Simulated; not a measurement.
Intended: C3H9ClGe, charge +1, doublet, geometry from GFN2-xTB (a state made from the parent by changing its charge; the spin is typed, not shown lowest), B3LYP/STO-3G.

Input for the program:
Input:
```yaml
crystal:
  periodic: [false, false, false]
  atoms:
    - {symbol: C, position: [-0.79832836, 1.63350543, -1.14258380]}
    - {symbol: Ge, position_ang: [-0.07027058, 0.02770126, -0.23231321]}
    - {symbol: C, position_ang: [1.63686824, -0.80349619, -1.04529117]}
    - {symbol: C, position_ang: [-1.24063450, -1.67354742, -0.27864399]}
    - {symbol: Cl, position_ang: [0.35549585, 0.40607379, 1.79514818]}
    - {symbol: H, position_ang: [-1.01299556, 1.42270273, -2.18754246]}
    - {symbol: H, position_ang: [-1.71450687, 1.95290625, -0.64724483]}
    - {symbol: H, position_ang: [-0.07725723, 2.44795046, -1.08345391]}
    - {symbol: H, position_ang: [1.96700529, -1.62399928, -0.41633254]}
    - {symbol: H, position_ang: [1.40104496, -1.13936210, -2.04979491]}
    - {symbol: H, position_ang: [2.36268877, 0.00504959, -1.05426793]}
    - {symbol: H, position_ang: [-1.35645007, -1.97312739, -1.31512114]}
    - {symbol: H, position_ang: [-2.18838683, -1.37102865, 0.15826585]}
    - {symbol: H, position_ang: [-0.76334571, -2.44955723, 0.31110930]}
basis:
  gaussian:
    orbitals: STO-3G
hamiltonian:
  xc: b3lyp
total_charge: 1
magnetization: {spin_polarized: true, initial_magnetization: 1}
```

It wrote (shortened):

```
Error: invalid value for `crystal.atoms`: an atom of a molecule in open space has symbol and position_ang alone
```

### Question
Find the mistake and give the fix.

### Answer
position was typed without its unit. The program stops before any SCF cycle: `Error: invalid value for 'crystal.atoms': an atom of a molecule in open space has symbol and position_ang alone`. Mend: position_ang.
```diff
   atoms:
-    - {symbol: C, position: [-0.79832836, 1.63350543, -1.14258380]}
+    - {symbol: C, position_ang: [-0.79832836, 1.63350543, -1.14258380]}
```
The mended run converges to -2626.34730 Eh.
